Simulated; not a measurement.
Species: Cn. Configuration: [Rn] 5f14 6d10 7s2 (a chosen configuration; the ground configuration is not known).

All-electron calculation, Dirac Kohn-Sham, BLYP, spin-unpolarised, spherical densities, point nucleus. Program: a radial shooting solver on a logarithmic mesh with Libxc functionals.

Energy parts (eV):
| part | energy |
|---|---|
| total | -1293259.04 |
| kinetic | 1895098.49 |
| electron-nucleus | -3629458.75 |
| Hartree | 460381.78 |
| exchange-correlation | -19280.57 |

Orbitals (lengths in bohr, moments of r in powers of bohr; r(max) is where P^2 peaks):
| orbital | occ. | eigenvalue (eV) | r(max) | <r> |
|---|---|---|---|---|
| 1s1/2 | 2 | -192976.9 | 0.005187 | 0.009717 |
| 2s1/2 | 2 | -39216.97 | 0.03435 | 0.03995 |
| 2p1/2 | 2 | -37964.56 | 0.02249 | 0.03114 |
| 2p3/2 | 4 | -27054.05 | 0.03458 | 0.04462 |
| 3s1/2 | 2 | -10488.32 | 0.09919 | 0.1062 |
| 3p1/2 | 2 | -9938.126 | 0.09051 | 0.09848 |
| 3p3/2 | 4 | -7299.164 | 0.1139 | 0.1225 |
| 3d3/2 | 4 | -6535.375 | 0.08611 | 0.1044 |
| 3d5/2 | 6 | -6087.941 | 0.09180 | 0.1109 |
| 4s1/2 | 2 | -2987.434 | 0.2200 | 0.2281 |
| 4p1/2 | 2 | -2730.139 | 0.2150 | 0.2243 |
| 4p3/2 | 4 | -1978.838 | 0.2578 | 0.2682 |
| 4d3/2 | 4 | -1607.757 | 0.2438 | 0.2596 |
| 4d5/2 | 6 | -1487.405 | 0.2548 | 0.2711 |
| 4f5/2 | 6 | -1000.352 | 0.2082 | 0.2504 |
| 4f7/2 | 8 | -964.9724 | 0.2128 | 0.2558 |
| 5s1/2 | 2 | -769.8769 | 0.4387 | 0.4518 |
| 5p1/2 | 2 | -657.5310 | 0.4439 | 0.4604 |
| 5p3/2 | 4 | -442.6663 | 0.5246 | 0.5468 |
| 5d3/2 | 4 | -287.4282 | 0.5422 | 0.5785 |
| 5d5/2 | 6 | -257.2801 | 0.5648 | 0.6042 |
| 5f5/2 | 6 | -74.6606 | 0.6084 | 0.7035 |
| 5f7/2 | 8 | -68.3526 | 0.6209 | 0.7206 |
| 6s1/2 | 2 | -136.0833 | 0.8707 | 0.9259 |
| 6p1/2 | 2 | -96.4221 | 0.9174 | 0.9927 |
| 6p3/2 | 4 | -52.2191 | 1.114 | 1.232 |
| 6d3/2 | 4 | -9.9316 | 1.347 | 1.670 |
| 6d5/2 | 6 | -6.7675 | 1.436 | 1.835 |
| 7s1/2 | 2 | -9.4016 | 2.064 | 2.457 |
| 7p1/2 | 0 | -2.6948 | 2.572 | 3.382 |

The highest occupied level is 6d5/2 at -6.767 eV. The density falls to 0.001 e/bohr^3 at r = 4.33 bohr.

The calculation behind this took 0.29 s (wall time) on one thread (processor not recorded).
